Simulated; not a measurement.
Reactions of CH₆INSi, SMILES `C[SiH](N)I`.

Calculated with an electronic-structure code (gas phase, PBE0-D4/def2-TZVP geometries, no zero-point term in ΔE). CBS: MP2 limit from def2 TZ/QZ plus the TZ coupled-cluster correction, frozen cores. This one scheme is used for every species, atoms too. For atomizations the MP2-based limit and the directly extrapolated one differ by several kJ/mol either way, and by 10 to 25 for some Ge, Se and Sn compounds, so smaller differences from it don't rank the levels. Open shells (•) are unrestricted, without spin–orbit coupling. Spin–orbit coupling would lower the free atoms: a little for C, Si; strongly for I. def2 core potentials past Kr. Bonds to Br, I, Sn are less sure, by a few kJ/mol each and by 10 to 20 or more in all where they break to atoms, as the def2 sets lack core-valence functions. Scalar relativity is left out up to krypton. Each species was taken in one conformer, which may not be the lowest.

```
                                                                 reaction  HF/CBS(def2) (kcal/mol)
                                  `C[SiH](N)I` + H–F → `C[SiH](F)I` + NH₃                    -21.9
                                 `C[SiH](N)I` → C• + 6 H• + I• + N• + Si•                    595.3
                                `C[SiH](N)I` + `CF` → `C[SiH](I)CF` + NH₃                     21.4
                            `C[SiH](N)I` + SiH₄ → `C[SiH]([SiH3])I` + NH₃                     18.7
                                  `C[SiH](N)I` + H₂O → `C[SiH](O)I` + NH₃                    -10.8
`C[SiH](N)I` + `[OH][SnH]([OH])[Br]` → `C[O][SnH]([OH])[Br]` + `N[SiH2]I`                     23.1
         `C[SiH](N)I` + `NC(=O)[SiH2]Cl` → `CNC(=O)[SiH2]Cl` + `N[SiH2]I`                     15.5
                                     `C[SiH](N)I` + H₂ → `N[SiH2]I` + CH₄                     -9.6
                            `C[SiH](N)I` → `[CH2]` (triplet) + `N[SiH2]I`                     79.8
                                 `C[SiH](N)I` + HCl → `C[SiH](Cl)I` + NH₃                     -8.4
```

(1) Give the CCSD(T)/CBS values in the same order. (An estimate is asked.)

Largest T1 diagnostic: 0.015, for `NC(=O)[SiH2]Cl`.

Answers

(1) The calculation gave: -18.1, 818.0, 17.6, 13.6, -8.8, 26.6, 17.1, -3.6, 116.7, -9.4 kcal/mol.

Wall-clock times of runs on species here (2 to 12 atoms): PBE0-D4/def2-TZVP vibrational analysis (14 runs), 0.15 s to 1.7 min each on 2 to 4 threads, plus one NVIDIA H100 GPU for one of the runs; PBE0-D4/def2-TZVP relaxation (20 runs), 0.15 to 50 s each on 2 to 4 threads, plus one NVIDIA H100 GPU for 4 of the runs. They ran on various AMD EPYC, Arm Neoverse and Intel Xeon processors (where recorded). Some hosts and some GPUs were shared, so the times are rough. The program was a development build.
